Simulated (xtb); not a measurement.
Input for xtb:
```
$ xtb mol.xyz --gfn 2 --chrg -1 --uhf 1 --gbsa water --json

# file mol.xyz
5

Ge     0.18961606     0.14465705     0.11687467
Cl    -0.81013033     2.36575078    -0.06066118
Cl     2.01410151    -1.47877166     0.11574629
Cl    -1.55983724    -1.16332174    -0.38022513
H     -0.01799083     0.06879887     1.78739072
```

### Question
Predict the total energy from xtb with GFN2-xTB with GBSA(water).

### Answer
-16.5367 Eh

### Question
What is the computed partial charges in atom order (GFN2-xTB with GBSA(water))?

### Answer
Ge1 0.39, Cl2 -0.43, Cl3 -0.43, Cl4 -0.32, H5 -0.21
